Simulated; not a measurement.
Single points on Nb(NHMe)4 (C4H16N4Nb).

```yaml
crystal:
  periodic: [false, false, false]
  atoms:
    - {symbol: Nb, position_ang: [0.000420, 0.000255, -0.000110]}
    - {symbol: N, position_ang: [-0.052539, -0.059520, 1.995337]}
    - {symbol: C, position_ang: [0.102846, 1.035776, 2.936066]}
    - {symbol: H, position_ang: [0.046724, -0.960265, 2.472412]}
    - {symbol: H, position_ang: [1.095848, 1.053490, 3.428408]}
    - {symbol: H, position_ang: [-0.014556, 1.998931, 2.410859]}
    - {symbol: H, position_ang: [-0.661135, 1.012212, 3.737734]}
    - {symbol: N, position_ang: [1.852888, 0.038492, -0.744981]}
    - {symbol: C, position_ang: [2.771694, -1.069257, -0.938717]}
    - {symbol: H, position_ang: [2.348453, 0.932364, -0.809694]}
    - {symbol: H, position_ang: [3.579504, -1.106856, -0.180565]}
    - {symbol: H, position_ang: [2.223713, -2.024700, -0.874642]}
    - {symbol: H, position_ang: [3.256306, -1.043423, -1.934395]}
    - {symbol: N, position_ang: [-0.865233, 1.679147, -0.648317]}
    - {symbol: C, position_ang: [-2.028071, 2.362314, -0.109848]}
    - {symbol: H, position_ang: [-0.648443, 2.024158, -1.587867]}
    - {symbol: H, position_ang: [-2.944647, 2.211519, -0.714761]}
    - {symbol: H, position_ang: [-2.245196, 1.987142, 0.904735]}
    - {symbol: H, position_ang: [-1.869139, 3.454883, -0.020719]}
    - {symbol: N, position_ang: [-0.935532, -1.657846, -0.602616]}
    - {symbol: C, position_ang: [-0.846547, -2.329169, -1.887252]}
    - {symbol: H, position_ang: [-1.746639, -1.994942, -0.076030]}
    - {symbol: H, position_ang: [-1.729576, -2.156114, -2.534611]}
    - {symbol: H, position_ang: [0.035686, -1.963412, -2.439681]}
    - {symbol: H, position_ang: [-0.726807, -3.425168, -1.780745]}
basis:
  gaussian: {orbitals: def2-TZVP, initial_orbitals: start.molden}
magnetization: {spin_polarized: true, initial_magnetization: 1}
hamiltonian: {xc: r2scan, dispersion: d4}
scf: {omitted_lower_state_checks: [starts]}
output: {forces: true, orbitals: {seedname: orbitals}}
```

The file start.molden holds the orbitals of an earlier run on this structure, at another level or in another basis.

```sh
$ dft run in.yaml --threads 4 --pin off --events-out ev --progress --plain --max-ram 6963MiB
```

Shortened log:

```
Functional definition: r2SCAN
2362 factors; their error is unknown
mean field evaluation 1: about -11920.7470 eV, gradient 4.8e0 eV
mean field evaluation 2: about -11920.8402 eV, gradient 8.8e-2 eV
mean field evaluation 4: about -11920.7766 eV, gradient 9.6e-4 eV
mean field -11920.77663272 eV, -438.0804610597 hartree, gradient 1.6e-5 eV, S^2 0.757323; 0 other end points of the search recorded, 0 dependent functions left out
reference -11920.77667064 eV, -438.0804624535 hartree; 41, 40 occupied and 343, 344 virtual orbitals, 2362 factors
Total energy: -11920.94940214 eV, -438.0868102191 hartree
Atom 0 at     0.000420     0.000255    -0.000110 Å, force    -0.007229    -0.002174    -0.000854 eV/Å
Atom 1 at    -0.052539    -0.059520     1.995337 Å, force     0.007149    -0.257708     0.094197 eV/Å
Atom 2 at     0.102846     1.035776     2.936066 Å, force     0.045335     0.335774     0.240502 eV/Å
Atom 3 at     0.046724    -0.960265     2.472412 Å, force    -0.024071     0.237915    -0.127422 eV/Å
Atom 4 at     1.095848     1.053490     3.428408 Å, force    -0.248220    -0.035312    -0.145130 eV/Å
Atom 5 at    -0.014556     1.998931     2.410859 Å, force     0.028388    -0.268821     0.109928 eV/Å
Atom 6 at    -0.661135     1.012212     3.737734 Å, force     0.180695    -0.022501    -0.219781 eV/Å
Atom 7 at     1.852888     0.038492    -0.744981 Å, force     0.096430     0.257967    -0.024428 eV/Å
Atom 8 at     2.771694    -1.069257    -0.938717 Å, force     0.234772    -0.338505    -0.045802 eV/Å
Atom 9 at     2.348453     0.932364    -0.809694 Å, force    -0.130712    -0.235846     0.020273 eV/Å
Atom 10 at     3.579504    -1.106856    -0.180565 Å, force    -0.222696     0.040857    -0.181336 eV/Å
Atom 11 at     2.223713    -2.024700    -0.874642 Å, force     0.117190     0.266453    -0.009078 eV/Å
Atom 12 at     3.256306    -1.043423    -1.934395 Å, force    -0.142235     0.022093     0.246371 eV/Å
Atom 13 at    -0.865233     1.679147    -0.648317 Å, force     0.098744     0.078310    -0.245926 eV/Å
Atom 14 at    -2.028071     2.362314    -0.109848 Å, force    -0.330596     0.170739     0.182482 eV/Å
Atom 15 at    -0.648443     2.024158    -1.587867 Å, force    -0.058887    -0.094459     0.246982 eV/Å
Atom 16 at    -2.944647     2.211519    -0.714761 Å, force     0.257604     0.018780     0.132268 eV/Å
Atom 17 at    -2.245196     1.987142     0.904735 Å, force     0.080235     0.076772    -0.269544 eV/Å
Atom 18 at    -1.869139     3.454883    -0.020719 Å, force    -0.007848    -0.283246    -0.035109 eV/Å
Atom 19 at    -0.935532    -1.657846    -0.602616 Å, force    -0.195738    -0.076163     0.175845 eV/Å
Atom 20 at    -0.846547    -2.329169    -1.887252 Å, force     0.051358    -0.167279    -0.375440 eV/Å
Atom 21 at    -1.746639    -1.994942    -0.076030 Å, force     0.213950     0.092457    -0.139984 eV/Å
Atom 22 at    -1.729576    -2.156114    -2.534611 Å, force     0.213062    -0.025239     0.194463 eV/Å
Atom 23 at     0.035686    -1.963412    -2.439681 Å, force    -0.226302    -0.074665     0.168650 eV/Å
Atom 24 at    -0.726807    -3.425168    -1.780745 Å, force    -0.030377     0.283800     0.007873 eV/Å
Dipole moment:     0.000597     0.000316    -0.000042 e Å
Checks for a lower state left out: starts
```

It took 25 s on 4 threads of Arm Neoverse V2 on a shared host, peak host memory 1 GiB.

First input, but with `hamiltonian: {xc: pbe, dispersion: d4}`, `output: {orbitals: {seedname: orbitals}}` (abridged; 13 s):

```
Functional definition: PBE
mean field -11913.29762188 eV, -437.8056124809 hartree, gradient 5.2e-6 eV, S^2 0.754727
Total energy: -11913.87717083 eV, -437.8269105122 hartree
Checks for a lower state left out: starts
```

The first input with `hamiltonian: {xc: hf}`, `output: {orbitals: {seedname: orbitals}}` (abridged; 34 s):

```
Functional definition: HF
mean field -11841.56541688 eV, -435.1695025691 hartree, gradient 7.0e-5 eV, S^2 0.759997
Total energy: -11841.56541688 eV, -435.1695025691 hartree
Checks for a lower state left out: starts
```

As the first input, with `gaussian: {orbitals: def2-SVP, initial_orbitals: start.molden}`, `hamiltonian: {xc: pbe, dispersion: d4}`, `output: {orbitals: {seedname: orbitals}}` (abridged; 7 s):

```
Functional definition: PBE
mean field -11901.35150921 eV, -437.3666009377 hartree, gradient 2.6e-5 eV, S^2 0.754582
Total energy: -11901.93104262 eV, -437.3878983977 hartree
Checks for a lower state left out: starts
```

As the first input, with `gaussian: {orbitals: def2-SVP, initial_orbitals: start.molden}`, `correlation: {method: mp2}`, `output: {orbitals: {seedname: orbitals}}` and without the key `hamiltonian` (abridged; 11 s):

```
Functional definition: HF
mean field -11829.81573206 eV, -434.7377096161 hartree, gradient 2.0e-6 eV, S^2 0.759847
8 core orbitals not correlated: weight in the atoms' cores, before any rotation towards them, 1.000 or more for the frozen orbitals, at most 0.000 for the correlated occupied ones
second order -42.71487891 eV of doubles, -0.00000000 eV of singles
Total energy: -11872.53061097 eV, -436.3074524628 hartree
Checks for a lower state left out: starts
```

Geometry: r2SCAN-D4/def2-SVP.

In the def2 sets Nb takes a core potential; there is no spin–orbit coupling. Correlated methods freeze 8 core orbitals; core or outer-core shells of Nb are correlated, in sets that lack core-valence functions.
